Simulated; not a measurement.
CH9BOSi2 can be A, `COB[SiH2][SiH3]`, or B, `C[SiH2]BO[SiH3]`.

Program: an electronic-structure code. Geometries: PBE0-D4/def2-TZVP. ΔE: electronic, gas phase. CCSD(T)/CBS adds triple-zeta CCSD(T) − MP2 to the extrapolated MP2 energy (def2 sets, frozen cores). Functionals use def2-TZVPP. B3LYP here is the variant with VWN-RPA as its local correlation; programs differ in this. Each species was taken in one conformer, which may not be the lowest.

A:

Z-matrix (Å, degrees):
```
C
O 1 1.416
H 1 1.093 2 111.1
H 1 1.091 2 108.7 3 -120.8
H 1 1.091 2 108.7 3 120.9
B 2 1.340 1 122.6 3 0.4
Si 6 2.021 2 118.6 1 177.4
H 6 1.208 2 119.1 1 -0.1
Si 7 2.344 6 108.4 2 -98.0
H 7 1.491 6 113.2 2 22.2
H 7 1.492 6 111.1 2 144.3
H 9 1.488 7 111.6 6 -179.5
H 9 1.489 7 110.3 6 60.1
H 9 1.489 7 110.3 6 -59.1
```

B:

Z-matrix (Å, degrees):
```
C
Si 1 1.880
H 1 1.093 2 110.6
H 1 1.093 2 111.0 3 -119.8
H 1 1.092 2 111.1 3 120.1
B 2 2.032 1 112.1 3 55.9
H 2 1.497 1 108.8 3 -62.5
H 2 1.492 1 110.0 3 -179.2
O 6 1.351 2 120.5 1 143.8
H 6 1.212 2 121.4 1 -37.6
Si 9 1.660 6 132.0 2 178.3
H 11 1.482 9 107.9 6 120.9
H 11 1.482 9 107.9 6 -120.2
H 11 1.485 9 110.0 6 0.4
```

(1) Which isomer does CCSD(T)/CBS put lower? Give the gap. (Estimate.)

(2) Give E(B) − E(A) in kJ/mol with B2PLYP, B3LYP, B3LYP-D4, r2SCAN-D4, ωB97M-V, CCSD/def2-TZVPP, PBE-D4. (Estimate.)

Largest T1 diagnostic: 0.015.

Answers

(1) Computed: B, by 156.8 kJ/mol.

(2) Computed: B2PLYP -156.7, B3LYP -149.6, B3LYP-D4 -149.6, r2SCAN-D4 -146.6, ωB97M-V -157.6, CCSD/def2-TZVPP -156.9, PBE-D4 -126.5. None reverses the order clearly.

In def2-TZVPP, CCSD(T) changes the Hartree–Fock value by +19.3 kJ/mol (the triples alone add +3.8 kJ/mol) and MP2 changes it by +6.2 kJ/mol. From PBE to PBE0 (25 % exact exchange), in def2-TZVPP and without D4, E(B) − E(A) moves by −10.4 kJ/mol.

Wall-clock times of runs on species here (14 atoms): PBE-D4/def2-TZVPP single point (2 runs), 1.6 to 3 s each; PBE0-D4/def2-TZVPP single point (2 runs), 1.8 to 4.1 s each; r2SCAN-D4/def2-TZVPP single point (2 runs), 2.5 to 6 s each; wB97M-V/def2-TZVPP single point (2 runs), 6 to 16 s each; PBE0-D4/def2-TZVP relaxation (2 runs), 29 to 36 s each; CCSD(T)/def2-TZVPP single point (2 runs), 3.7 to 16 min each. They ran on 4 threads of AMD EPYC 9B45 or Arm Neoverse V2. The hosts were shared with other jobs. The program was a development build.
